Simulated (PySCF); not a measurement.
The group X on silaethenyl-X is varied. Isolated molecules, 0 K electronic values unless said otherwise. One relaxed conformer stands for each flexible species; it need not be the lowest. Strings in code marks are SMILES.

Level of theory: PySCF with PBE-D3(BJ)/def2-TZVP // PBE0-D3(BJ)/def2-TZVP. All candidates: neutral, multiplicity 1. Excitations are Tamm–Dancoff values on a coarser integration grid. The basis has no diffuse functions, so Rydberg states are missing or too high.

| Property | Value |
|---|---|
| HOMO–LUMO gap | 3.25 eV |
| T1 excitation (TDA) | 2.51 eV |
| brightest of the four lowest singlets (TDA) | 4.70 eV |

Say which member has these values.
A. `C=[SiH]B(O)O`
B. `C=[SiH]CO` (C–Si–C–O torsion -4°, Si–C–O–H torsion -47°)
C. `C=[SiH]NC` (C–Si–N–C torsion 0°)
D. `C=[SiH]C(N)=O` (C–Si–C–O torsion 180°)

D, `C=[SiH]C(N)=O` (C–Si–C–O torsion 180°). The others give `C=[SiH]CO` (C–Si–C–O torsion -4°, Si–C–O–H torsion -47°): 3.75 eV, 2.88 eV, 5.60 eV; `C=[SiH]B(O)O`: 3.08 eV, 2.32 eV, 4.83 eV; `C=[SiH]NC` (C–Si–N–C torsion 0°): 3.83 eV, 3.17 eV, 5.32 eV
